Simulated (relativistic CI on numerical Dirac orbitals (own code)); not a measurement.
# Pu82+: sensitivity of the levels to the model

Base calculation: Dirac-Coulomb-Breit CI, orbitals from a KLI potential per configuration, QED by a radiative potential, unscaled Slater integrals.

Configuration list (outside the closed core [Ne]): 3s², 3s3p, 3p², 3s3d, 3d², 3p3d, 3p4s, 3d4s, 3s4s, 3s4p, 3s4d, 3s4f, 3s5s, 3s5p, 4s², 3s5d. Levels of other configurations are missing.

The lowest level and the first level of each name with at least 55 % of one term (blank where a level has no safe partner in the second run):

| Level | Base (eV) | Shift (eV) |
| --- | --- | --- |
| 3s² ¹S0 | 0.00 | 0.00 |
| 3s3p ³P°0 | 209.74 | -10.49 |
| 3s3p ³P°1 | 232.54 | -9.50 |
| 3p² ³P0 | 496.48 | -21.28 |
| 3s3p ³P°2 | 1400.11 | +2.17 |
| 3s3p ¹P°1 | 1450.96 | +1.52 |
| 3p² ³P1 | 1666.18 | -8.98 |
| 3s3d ³D1 | 1689.14 | +4.12 |
| 3p3d ³F°2 | 1912.92 | -5.38 |
| 3s3d ³D3 | 1938.62 | +10.51 |
| 3s3d ¹D2 | 1961.48 | +9.46 |
| 3p² ³P2 | 2865.27 | +3.35 |
| 3p² ¹S0 | 2892.43 | +1.96 |
| 3p3d ³P°0 | 3137.54 | +4.09 |
| 3p3d ³P°1 | 3137.67 | +5.56 |
| 3p3d ³F°4 | 3357.63 | +12.24 |
| 3p3d ³D°3 | 3396.90 | +11.79 |
| 3d² ³F2 | 3397.97 | +8.44 |
| 3p3d ¹P°1 | 3414.76 | +9.91 |
| 3d² ³P0 | 3435.79 | +5.82 |
| 3d² ³F3 | 3641.77 | +14.16 |
| 3d² ¹G4 | 3661.39 | +16.17 |

At this charge energies of transitions that change n are usually good to better than 1 %, and those within a shell (Δn = 0) to a few per cent.

Problem. One thing was changed in a second run, which moved the levels as shown. Which?
A. non-relativistic limit
B. QED terms removed
C. Breit term removed
D. configuration mixing switched off

Solution. C. Breit term removed. The Breit term mainly narrows fine-structure intervals, so removing it widens them.

LS names give the leading component of a level, which can be under half, so a name can repeat, a term be missing and a line seem to break the LS rules.

Of two timed runs behind this, the shorter took 0.22 s of wall time and the longer 0.47 s, on one thread (processor not recorded).
